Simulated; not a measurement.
Correlation energies from several functionals, in hartree. Species: Sc3+ [Ar]; Ra2+ [Rn]; P3+ [Ne] 3s2; Sb4+ [Kr] 4d10 5s1; Hs+ [Rn] 5f14 6d5 7s2. All-electron calculation, non-relativistic Kohn-Sham, exchange-only B88, spin-polarised, spherical densities, point nucleus. Program: a radial shooting solver on a logarithmic mesh with Libxc functionals. Every spin shell is full or empty, so the densities are truly spherical. Functionals are evaluated on that one density, not self-consistently.

functional      Sc3+     Ra2+       P3+     Sb4+      Hs+
PW92         -1.5504  -9.1239   -1.0002  -4.6708  -11.617
PZ           -1.5474  -9.1349  -0.99816  -4.6688  -11.628
Chachiyo     -1.5246  -9.0279  -0.98301  -4.6118  -11.498
PBE         -0.75313  -5.3933  -0.44081  -2.5905  -7.0200
PW91        -0.82797  -5.7846  -0.49091  -2.8041  -7.5057
AM05         -1.4123  -8.6109  -0.90101  -4.3568  -11.019
OP (B88)    -0.78395  -4.6344  -0.49146  -2.3919  -5.8493
SCAN        -0.73735  -5.4151  -0.44710  -2.5736  -7.0906
r2SCAN      -0.74485  -5.4362  -0.45112  -2.5876  -7.0915
Tao-Mo      -0.69914  -5.2759  -0.40137  -2.5050  -6.8961

Timing: 5 timed runs behind this took 0.17 to 0.5 s of wall time each (median 0.3 s), on one thread (processor not recorded).
